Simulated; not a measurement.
C2H7NSi can be A, `C/N=C\[SiH3]`, or B, `C1NC[SiH2]1`.

Program: an electronic-structure code. Geometries: PBE0-D4/def2-TZVP. ΔE: electronic, gas phase. CBS: MP2 limit from def2 TZ/QZ plus the TZ coupled-cluster correction, frozen cores. DFT in def2-TZVPP. B3LYP here is the variant with VWN-RPA as its local correlation; programs differ in this. Close contacts that the SMILES don't draw, and that count in the energies: Si···N 2.31 Å in `C1NC[SiH2]1`.

Problem. Which is lower in electronic energy at CCSD(T)/CBS, and by how much? (Best estimate.)

Solution. The calculation gave: B, by 1.7 kJ/mol. So small a gap doesn't settle the order.

Problem. Give E(B) − E(A) in kJ/mol with B3LYP, CCSD(T)/def2-SVP, PBE-D4, B3LYP-D4, CCSD/def2-TZVPP, ωB97M-V, PBE0-D4. (Estimate.)

Solution. The calculation gave: B3LYP 12.8, CCSD(T)/def2-SVP 17.5, PBE-D4 -2.1, B3LYP-D4 11.4, CCSD/def2-TZVPP 1.2, ωB97M-V -7.9, PBE0-D4 -13.9. The order is the other way round with B3LYP, CCSD(T)/def2-SVP, B3LYP-D4, CCSD/def2-TZVPP.

Problem. Does the order hold for the free energy at 298.15 K (harmonic terms from PBE0-D4)? (Estimate.)

Solution. The calculation gave: No: G(B) − G(A) = +14.5 kJ/mol.

Largest T1 diagnostic: 0.012.

From PBE to PBE0 (25 % exact exchange), in def2-TZVPP and without D4, E(B) − E(A) moves by −12.1 kJ/mol. At CCSD(T), def2-SVP lies +19.2 kJ/mol from the extrapolated value and def2-TZVPP +5.2 kJ/mol.

Wall-clock times of runs on species here (11 atoms): PBE-D4/def2-TZVPP single point (2 runs), 3.6 to 3.7 s each; B3LYP-D4/def2-TZVPP single point (2 runs), 6.5 s each; wB97M-V/def2-TZVPP single point (2 runs), 15 to 17 s each; CCSD(T)/def2-TZVPP single point (2 runs), 7 to 8.3 min each. They ran on 2 threads of Arm Neoverse V1. The hosts were shared, so the times are rough. The program was a development build.
